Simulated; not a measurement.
Correlation energies from several functionals, in hartree. Species: Og [Rn] 5f14 6d10 7s2 7p6; Co4+ [Ar] 3d5; Li [He] 2s1; Se4+ [Ar] 3d10 4s2; Pm54+ [He] 2s2 2p3. Calculated with a radial shooting solver on a logarithmic mesh with Libxc functionals: non-relativistic Kohn-Sham, exchange-only PBE, spin-polarised, spherical densities, point nucleus. Every spin shell is full or empty, so the densities are truly spherical. Functionals are evaluated on that one density, not self-consistently.

| functional | Og | Co4+ | Li | Se4+ | Pm54+ |
|---|---|---|---|---|---|
| PW92 | -12.883 | -2.0640 | -0.15050 | -2.8612 | -0.88070 |
| VWN5 | -12.931 | -2.0744 | -0.15118 | -2.8746 | -0.88301 |
| PZ | -12.904 | -2.0516 | -0.14987 | -2.8584 | -0.86555 |
| Wigner | -6.4035 | -1.1430 | -0.10418 | -1.6152 | -0.30092 |
| Chachiyo | -12.758 | -2.0247 | -0.14735 | -2.8216 | -0.85719 |
| PBE | -7.8542 | -1.0422 | -0.050588 | -1.4937 | -0.22905 |
| P86 | -8.7810 | -1.1829 | -0.051923 | -1.7030 | -0.55722 |
| PW91 | -8.3862 | -1.1420 | -0.056729 | -1.6294 | -0.30822 |
| OP (B88) | -6.4952 | -1.0369 | -0.061814 | -1.4623 | -0.29781 |
| revTPSS | -7.9033 | -1.0630 | -0.051941 | -1.5185 | -0.23910 |
| r2SCAN | -7.9088 | -1.0404 | -0.045997 | -1.5158 | -0.24325 |
| Tao-Mo | -7.7178 | -0.98531 | -0.034330 | -1.4297 | -0.20320 |

Time and hardware: 5 timed runs behind this needed 0.23 to 0.86 s of wall time each (median 0.37 s), on one thread (processor not recorded).
